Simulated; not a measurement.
CH5BN, SMILES `C[B-]N` (charge -1, multiplicity 3).

Z-matrix (Å, degrees):
```
B
N 1 1.3736
H 2 1.0136 1 124.77
H 2 1.0216 3 112.13 1 179.96
C 1 1.5586 2 133.56 3 0.00
H 5 1.0972 1 115.36 2 0.05
H 5 1.0988 6 107.81 1 122.89
H 5 1.0989 6 107.81 7 114.22
```
Charge -1, spin multiplicity 3.

Q: Give the CASSCF energy and the corrected energy for frozen-core SC-NEVPT2@CASSCF(2e,2o)/aug-cc-pVTZ // B3LYP-D3(BJ)/def2-TZVPD.

A: 
| Item | Value |
|---|---|
| CASSCF energy | -119.9225 Ha |
| corrected energy | -120.4072 Ha |
